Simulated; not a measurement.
Species: the radium ion Ra9+. Configuration: [Xe] 4f14 5d10 6s1.

All-electron calculation, scalar-relativistic Kohn-Sham, PBEsol, spin-polarised, spherical densities, point nucleus; open shells are filled with parallel spins first (spin-orbit coupling, left out, can overturn this in heavy ions). Program: a radial shooting solver on a logarithmic mesh with Libxc functionals.

Energy parts (eV):
total: -678899.16
kinetic: 785521.46
electron-nucleus: -1699198.87
Hartree: 246377.92
exchange-correlation: -11599.68

Orbitals (lengths in bohr, moments of r in powers of bohr; r(max) is where P^2 peaks):
| orbital | occ. | eigenvalue (eV) | <r^2> | <1/r> | r(max) |
|---|---|---|---|---|---|
| 1s up | 1 | -104327.5 | 0.0002958 | 113.8 | 0.008773 |
| 1s down | 1 | -104327.4 | 0.0002958 | 113.8 | 0.008773 |
| 2s up | 1 | -19268.05 | 0.004448 | 26.77 | 0.05163 |
| 2s down | 1 | -19268.02 | 0.004448 | 26.77 | 0.05163 |
| 2p up | 3 | -16247.30 | 0.003897 | 22.83 | 0.04364 |
| 2p down | 3 | -16247.27 | 0.003897 | 22.83 | 0.04364 |
| 3s up | 1 | -4866.284 | 0.02851 | 9.893 | 0.1458 |
| 3s down | 1 | -4866.241 | 0.02851 | 9.893 | 0.1458 |
| 3p up | 3 | -4018.121 | 0.03013 | 8.772 | 0.1476 |
| 3p down | 3 | -4018.078 | 0.03013 | 8.772 | 0.1476 |
| 3d up | 5 | -3233.384 | 0.02502 | 8.180 | 0.1204 |
| 3d down | 5 | -3233.344 | 0.02502 | 8.180 | 0.1204 |
| 4s up | 1 | -1280.313 | 0.1333 | 4.298 | 0.3258 |
| 4s down | 1 | -1280.247 | 0.1333 | 4.298 | 0.3258 |
| 4p up | 3 | -1002.836 | 0.1543 | 3.816 | 0.3463 |
| 4p down | 3 | -1002.763 | 0.1543 | 3.816 | 0.3463 |
| 4d up | 5 | -707.1657 | 0.1699 | 3.445 | 0.3502 |
| 4d down | 5 | -707.0833 | 0.1698 | 3.445 | 0.3502 |
| 4f up | 7 | -387.5461 | 0.1766 | 3.090 | 0.3077 |
| 4f down | 7 | -387.4603 | 0.1765 | 3.090 | 0.3077 |
| 5s up | 1 | -355.7326 | 0.5936 | 1.901 | 0.6872 |
| 5s down | 1 | -355.5643 | 0.5929 | 1.901 | 0.6873 |
| 5p up | 3 | -272.2523 | 0.7534 | 1.646 | 0.7632 |
| 5p down | 3 | -272.0085 | 0.7512 | 1.648 | 0.7631 |
| 5d up | 5 | -180.3785 | 1.062 | 1.355 | 0.8746 |
| 5d down | 5 | -179.8687 | 1.054 | 1.360 | 0.8733 |
| 6s up | 1 | -136.4369 | 2.486 | 0.8828 | 1.433 |
| 6s down | 0 | -134.9038 | 2.484 | 0.8843 | 1.430 |

The highest occupied level is 6s up at -136.44 eV. Spin moment in Bohr magnetons: 1. For comparison, the ionisation energy in NIST's Atomic Spectra Database is 140 eV (theoretical). In exact Kohn-Sham theory the highest level is minus the ionisation energy, but local and semilocal functionals leave it too shallow, through self-interaction and a potential that decays too fast; potentials with the right tail come closer. Summed over all electrons, <r^2> = 24.65 bohr^2, which gives a Langevin (diamagnetic) susceptibility term of -19.5 x 10^-6 cm^3/mol.

Time and hardware: the run behind this took 0.41 s of wall time on one thread (processor not recorded).
